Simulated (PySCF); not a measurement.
Isomers of C4H11NOSi2.

All values: PBE0/pcSseg-1 (PySCF) at GFN2-xTB geometries, gas phase, one conformer each.

**Question.** Rank by the lowest Hirshfeld charge on any atom, lowest value first.
A. `[CH3:1][C@@H:2]([C:3]#[N:4])[O:5][SiH2:6][CH2:7][SiH3:8]` with C1–C2–O5–Si6 86°, C2–O5–Si6–C7 173°, O5–Si6–C7–Si8 -57°
B. `[CH3:1]/[N:2]=[CH:3]/[Si@H:4]1[CH2:5][CH2:6][SiH2:7][O:8]1` with N2–C3–Si4–C5 96°, C3–Si4–C5–C6 140°, Si4–C5–C6–Si7 -31°, C5–C6–Si7–O8 23°, C6–Si7–O8–Si4 -4°
C. `[CH3:1][SiH2:2][O:3][Si@@H:4]([CH3:5])[CH2:6][C:7]#[N:8]` with C1–Si2–O3–Si4 49°, Si2–O3–Si4–C5 56°, O3–Si4–C6–C7 -174°
D. `[N:1]#[C:2][SiH2:3][SiH2:4][CH2:5][CH2:6][CH2:7][OH:8]` with C2–Si3–Si4–C5 -176°, Si3–Si4–C5–C6 -62°, Si4–C5–C6–C7 176°, C5–C6–C7–O8 -66°, C6–C7–O8–H 178°
E. `[CH3:1][CH2:2][CH2:3][O:4][Si@@H:5]([SiH3:6])[C:7]#[N:8]` with C1–C2–C3–O4 179°, C2–C3–O4–Si5 178°, C3–O4–Si5–Si6 -175°
F. `[CH3:1][C:2](=[O:3])[NH:4][SiH:5]1[CH2:6][SiH2:7][CH2:8]1` with C1–C2–N4–Si5 180°, C2–N4–Si5–C6 170°

**Answer.** B (-0.321 e), C (-0.302 e), F (-0.269 e), A (-0.247 e), D (-0.225 e), E (-0.214 e).

**Question.** Rank by the lowest IAO charge on any atom, highest value first.
A. `[CH3:1][SiH2:2][O:3][Si@@H:4]([CH3:5])[CH2:6][C:7]#[N:8]` with C1–Si2–O3–Si4 49°, Si2–O3–Si4–C5 56°, O3–Si4–C6–C7 -174°
B. `[N:1]#[C:2][SiH2:3][SiH2:4][CH2:5][CH2:6][CH2:7][OH:8]` with C2–Si3–Si4–C5 -176°, Si3–Si4–C5–C6 -62°, Si4–C5–C6–C7 176°, C5–C6–C7–O8 -66°, C6–C7–O8–H 178°
C. `[CH3:1][C:2](=[O:3])[Si@@H:4]1[CH2:5][CH2:6][SiH2:7][NH:8]1` with C1–C2–Si4–C5 53°, C2–Si4–C5–C6 -148°, Si4–C5–C6–Si7 38°, C5–C6–Si7–N8 -25°, C6–Si7–N8–Si4 2°
D. `[CH2:1]=[CH:2][Si@H:3]([OH:4])[SiH2:5][CH2:6][N:7]=[CH2:8]` with C1–C2–Si3–O4 11°, C2–Si3–O4–H -135°, C2–Si3–Si5–C6 110°, Si3–Si5–C6–N7 44°, Si5–C6–N7–C8 111°
E. `[CH3:1][Si@H:2]1[CH2:3][Si@H:4]([NH:5][CH:6]=[O:7])[CH2:8]1` with C3–Si4–N5–C6 -171°, Si4–N5–C6–O7 0°
F. `[CH3:1][C@@H:2]([C:3]#[N:4])[O:5][SiH2:6][CH2:7][SiH3:8]` with C1–C2–O5–Si6 86°, C2–O5–Si6–C7 173°, O5–Si6–C7–Si8 -57°

**Answer.** B (-0.557 e), D (-0.810 e), F (-0.839 e), E (-0.860 e), A (-0.882 e), C (-0.941 e).

**Question.** Rank by dipole moment, highest first.
A. `[CH2:1]=[CH:2][Si@H:3]([OH:4])[SiH2:5][CH2:6][N:7]=[CH2:8]` with C1–C2–Si3–O4 11°, C2–Si3–O4–H -135°, C2–Si3–Si5–C6 110°, Si3–Si5–C6–N7 44°, Si5–C6–N7–C8 111°
B. `[CH3:1][Si@H:2]1[CH2:3][Si@H:4]([NH:5][CH:6]=[O:7])[CH2:8]1` with C3–Si4–N5–C6 -171°, Si4–N5–C6–O7 0°
C. `[CH3:1][SiH2:2][O:3][Si@@H:4]([CH3:5])[CH2:6][C:7]#[N:8]` with C1–Si2–O3–Si4 49°, Si2–O3–Si4–C5 56°, O3–Si4–C6–C7 -174°
D. `[N:1]#[C:2][SiH2:3][SiH2:4][CH2:5][CH2:6][CH2:7][OH:8]` with C2–Si3–Si4–C5 -176°, Si3–Si4–C5–C6 -62°, Si4–C5–C6–C7 176°, C5–C6–C7–O8 -66°, C6–C7–O8–H 178°
E. `[CH3:1][CH2:2][CH2:3][O:4][Si@@H:5]([SiH3:6])[C:7]#[N:8]` with C1–C2–C3–O4 179°, C2–C3–O4–Si5 178°, C3–O4–Si5–Si6 -175°
F. `[CH3:1][C@@H:2]([C:3]#[N:4])[O:5][SiH2:6][CH2:7][SiH3:8]` with C1–C2–O5–Si6 86°, C2–O5–Si6–C7 173°, O5–Si6–C7–Si8 -57°

**Answer.** D (6.38 D), C (4.68 D), F (4.30 D), E (3.55 D), B (3.17 D), A (2.85 D).

All values together:

| SMILES | μ (D) | HOMO (eV) | LUMO (eV) | lowest IAO charge (e) | highest IAO charge (e) | lowest Hirshfeld charge (e) | highest Hirshfeld charge (e) |
| --- | --- | --- | --- | --- | --- | --- | --- |
| C=C[Si](N)(C=C)[SiH2]O | 0.80 | -7.00 | -0.62 | -0.833 (N) | +0.878 (Si) | -0.320 (N) | +0.330 (Si) |
| O=C[Si@@]1(C[SiH3])CCN1 | 2.77 | -6.44 | -1.57 | -0.846 (C) | +1.101 (Si) | -0.255 (N) | +0.415 (Si) |
| C[SiH2]O[Si@@H](C)CC#N | 4.68 | -8.38 | 0.45 | -0.882 (O) | +1.184 (Si) | -0.302 (O) | +0.455 (Si) |
| C[Si@H]1C[Si@H](NC=O)C1 | 3.17 | -7.55 | 0.24 | -0.860 (C) | +1.030 (Si) | -0.271 (C) | +0.398 (Si) |
| C/N=C/[Si@H]1CC[SiH2]O1 | 1.66 | -6.94 | -0.67 | -0.895 (O) | +1.132 (Si) | -0.321 (O) | +0.421 (Si) |
| CCCO[Si@@H]([SiH3])C#N | 3.55 | -8.63 | -1.11 | -0.639 (O) | +0.861 (Si) | -0.214 (O) | +0.373 (Si) |
| N#C[SiH2][SiH2]CCCO | 6.38 | -8.09 | -0.58 | -0.557 (O) | +0.474 (Si) | -0.225 (O) | +0.290 (Si) |
| C[C@@H](C#N)O[SiH2]C[SiH3] | 4.30 | -8.64 | -0.03 | -0.839 (C) | +1.002 (Si) | -0.247 (C) | +0.398 (Si) |
| [SiH3]N([SiH3])C1=COCC1 | 1.52 | -5.40 | 0.17 | -0.725 (N) | +0.740 (Si) | -0.245 (N) | +0.351 (Si) |
| CC(=O)[Si@@H]1CC[SiH2]N1 | 2.84 | -6.54 | -1.08 | -0.941 (N) | +0.964 (Si) | -0.330 (N) | +0.384 (Si) |
| C=C[Si@H](O)[SiH2]CN=C | 2.85 | -7.36 | -0.77 | -0.810 (O) | +0.899 (Si) | -0.316 (O) | +0.328 (Si) |
| CC(=O)N[SiH]1C[SiH2]C1 | 3.24 | -7.56 | 0.21 | -0.858 (C) | +1.038 (Si) | -0.269 (C) | +0.394 (Si) |

Conformers: `[CH2:1]=[CH:2][Si:3]([NH2:4])([CH:5]=[CH2:6])[SiH2:7][OH:8]` with C1–C2–Si3–N4 -147°, C2–Si3–N4–H -171° and 51°, C2–Si3–C5–C6 122°, C2–Si3–Si7–O8 13°, Si3–Si7–O8–H 179°; `[O:1]=[CH:2][Si@@:3]1([CH2:4][SiH3:5])[CH2:6][CH2:7][NH:8]1` with O1–C2–Si3–C4 4°, C2–Si3–C4–Si5 -58°, C2–Si3–C6–C7 114°, Si3–C6–C7–N8 -8°, C6–C7–N8–Si3 9°, C2–Si3–N8–C7 -121°; `[CH3:1][SiH2:2][O:3][Si@@H:4]([CH3:5])[CH2:6][C:7]#[N:8]` with C1–Si2–O3–Si4 49°, Si2–O3–Si4–C5 56°, O3–Si4–C6–C7 -174°; `[CH3:1][Si@H:2]1[CH2:3][Si@H:4]([NH:5][CH:6]=[O:7])[CH2:8]1` with C3–Si4–N5–C6 -171°, Si4–N5–C6–O7 0°; `[CH3:1]/[N:2]=[CH:3]/[Si@H:4]1[CH2:5][CH2:6][SiH2:7][O:8]1` with N2–C3–Si4–C5 96°, C3–Si4–C5–C6 140°, Si4–C5–C6–Si7 -31°, C5–C6–Si7–O8 23°, C6–Si7–O8–Si4 -4°; `[CH3:1][CH2:2][CH2:3][O:4][Si@@H:5]([SiH3:6])[C:7]#[N:8]` with C1–C2–C3–O4 179°, C2–C3–O4–Si5 178°, C3–O4–Si5–Si6 -175°; `[N:1]#[C:2][SiH2:3][SiH2:4][CH2:5][CH2:6][CH2:7][OH:8]` with C2–Si3–Si4–C5 -176°, Si3–Si4–C5–C6 -62°, Si4–C5–C6–C7 176°, C5–C6–C7–O8 -66°, C6–C7–O8–H 178°; `[CH3:1][C@@H:2]([C:3]#[N:4])[O:5][SiH2:6][CH2:7][SiH3:8]` with C1–C2–O5–Si6 86°, C2–O5–Si6–C7 173°, O5–Si6–C7–Si8 -57°; `[CH3:1][C:2](=[O:3])[Si@@H:4]1[CH2:5][CH2:6][SiH2:7][NH:8]1` with C1–C2–Si4–C5 53°, C2–Si4–C5–C6 -148°, Si4–C5–C6–Si7 38°, C5–C6–Si7–N8 -25°, C6–Si7–N8–Si4 2°; `[CH2:1]=[CH:2][Si@H:3]([OH:4])[SiH2:5][CH2:6][N:7]=[CH2:8]` with C1–C2–Si3–O4 11°, C2–Si3–O4–H -135°, C2–Si3–Si5–C6 110°, Si3–Si5–C6–N7 44°, Si5–C6–N7–C8 111°; `[CH3:1][C:2](=[O:3])[NH:4][SiH:5]1[CH2:6][SiH2:7][CH2:8]1` with C1–C2–N4–Si5 180°, C2–N4–Si5–C6 170°.

Timing: 12 timed runs behind this (PBE0/pcSseg-1 NMR shielding; inputs of 19 atoms) took 30 to 98 s of wall time each (median 51 s), on one thread of various AMD EPYC, Arm Neoverse and Intel Xeon processors (where recorded). Some hosts were shared with other jobs.
